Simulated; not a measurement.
Consider the formal exchange of groups at a Ga–O bond: `[CH3][AlH][O][GaH2]` + `C1[CH2][GeH2][CH2]1` → `[GaH2][CH]1C[CH2][GeH2]1` + `[CH3][AlH][OH]`.

Computed with an electronic-structure code on PBE0-D4/def2-TZVP structures; ΔE is electronic, products minus reactants. CCSD(T)/CBS adds triple-zeta CCSD(T) − MP2 to the extrapolated MP2 energy (def2 sets, frozen cores). DFT in def2-TZVPP. B3LYP here is the variant with VWN-RPA as its local correlation; programs differ in this. For Ga, Ge outer-core shells are correlated without core-valence functions, which leaves a few kJ/mol of doubt a bond. Scalar relativity is left out up to krypton. One conformer a species, not always the lowest.

`[CH3][AlH][O][GaH2]`:

Cartesian coordinates in Å:
```
C -1.023 0.814 1.619
Al 0.387 0.921 0.280
O 0.575 -0.329 -0.827
Ga 0.810 -1.624 -2.003
H -1.092 1.721 2.224
H -1.998 0.642 1.153
H -0.851 -0.027 2.299
H 1.393 2.145 0.174
H 0.017 -1.489 -3.342
H 1.781 -2.772 -1.578
```

`C1[CH2][GeH2][CH2]1`:

```xyz
12

C    -0.086   -0.627    0.899
C    -0.749    0.743    0.624
Ge   -0.114    0.592   -1.242
C     0.970   -0.714   -0.228
H    -0.825   -1.421    0.765
H     0.321   -0.737    1.909
H    -1.813    0.816    0.846
H    -0.228    1.558    1.131
H    -1.129   -0.036   -2.217
H     0.568    1.795   -1.923
H     1.165   -1.707   -0.630
H     1.920   -0.262    0.067
```

`[GaH2][CH]1C[CH2][GeH2]1`:

```xyz
14

Ga   -1.243   -0.010    1.822
C    -0.248   -0.839    0.360
C    -0.559   -0.392   -1.095
C     0.408    0.794   -1.306
Ge    1.503    0.100    0.176
H    -1.187   -0.634    3.263
H    -2.035    1.327    1.565
H    -0.168   -1.916    0.515
H    -1.607   -0.136   -1.281
H    -0.304   -1.199   -1.789
H    -0.043    1.744   -1.012
H     0.830    0.899   -2.305
H     2.688   -0.812   -0.200
H     1.964    1.072    1.286
```

`[CH3][AlH][OH]`:

```xyz
8

C    -1.138   -0.120   -0.545
Al    0.668   -0.238    0.156
O     1.233    1.060    1.099
H    -1.133   -0.110   -1.640
H    -1.650    0.782   -0.202
H    -1.736   -0.986   -0.246
H     1.645   -1.465   -0.098
H     2.111    1.076    1.476
```

```json
{"level": "PBE0-D4", "ΔE (kcal/mol)": "17.9", "difference from CCSD(T)/CBS": "0.1"}
{"level": "ωB97X-V", "ΔE (kcal/mol)": "20.3", "difference from CCSD(T)/CBS": "2.5"}
{"level": "r2SCAN", "ΔE (kcal/mol)": "20.2", "difference from CCSD(T)/CBS": "2.4"}
{"level": "PBE0", "ΔE (kcal/mol)": "19.0", "difference from CCSD(T)/CBS": "1.2"}
{"level": "B3LYP", "ΔE (kcal/mol)": "22.0", "difference from CCSD(T)/CBS": "4.2"}
{"level": "HF/def2-TZVPP", "ΔE (kcal/mol)": "25.6", "difference from CCSD(T)/CBS": "7.8"}
{"level": "SCS-MP2/def2-TZVPP", "ΔE (kcal/mol)": "20.6", "difference from CCSD(T)/CBS": "2.8"}
{"level": "CCSD(T)/def2-TZVPP", "ΔE (kcal/mol)": "19.5", "difference from CCSD(T)/CBS": "1.7"}
{"level": "HF/def2-QZVPP", "ΔE (kcal/mol)": "26.0", "difference from CCSD(T)/CBS": "8.2"}
{"level": "MP2/CBS(def2)", "ΔE (kcal/mol)": "17.1", "difference from CCSD(T)/CBS": "-0.7"}
{"level": "CCSD(T)/CBS", "ΔE (kcal/mol)": "17.8", "difference from CCSD(T)/CBS": "0"}
```

Largest T1 diagnostic among the species: 0.014.

In def2-TZVPP, CCSD(T) changes the Hartree–Fock value by −6.1 kcal/mol (the triples alone add −0.8 kcal/mol) and MP2 changes it by −6.8 kcal/mol. The D4 term adds −2.0 kcal/mol with B3LYP and −1.1 kcal/mol with PBE0; it sums over pairs of atoms, weighted by their polarisabilities, and B3LYP, whose exchange is more repulsive, gets the larger term.

CCSD(T)/CBS has its own doubt, a few kJ/mol and more with outer-core shells, so smaller differences from it don't rank the levels.

Wall-clock times of runs on species here (8 to 14 atoms): PBE0-D4/def2-TZVPP single point (4 runs), 1.1 to 3.6 s each on 2 to 4 threads, plus one NVIDIA H100 GPU for one of the runs; wB97X-V/def2-TZVPP single point (4 runs), 2.4 to 10 s each on 2 to 4 threads, plus one NVIDIA H100 GPU for one of the runs; MP2/def2-QZVPP single point (4 runs), 5.5 to 32 s each on 2 to 4 threads, plus one NVIDIA H100 GPU for one of the runs; PBE0-D4/def2-TZVP relaxation (4 runs), 19 to 29 s each on 2 to 4 threads, plus one NVIDIA H100 GPU for one of the runs; CCSD(T)/def2-TZVPP single point (4 runs), 4.5 s to 3.6 min each on 2 to 4 threads, plus one NVIDIA H100 GPU for one of the runs; PBE0-D4/def2-TZVP vibrational analysis (3 runs), 54 to 98 s each on 2 to 4 threads, plus one NVIDIA H100 GPU for one of the runs. They ran on various AMD EPYC and Arm Neoverse processors (where recorded). Some hosts and some GPUs were shared, so the times are rough. The program was a development build.
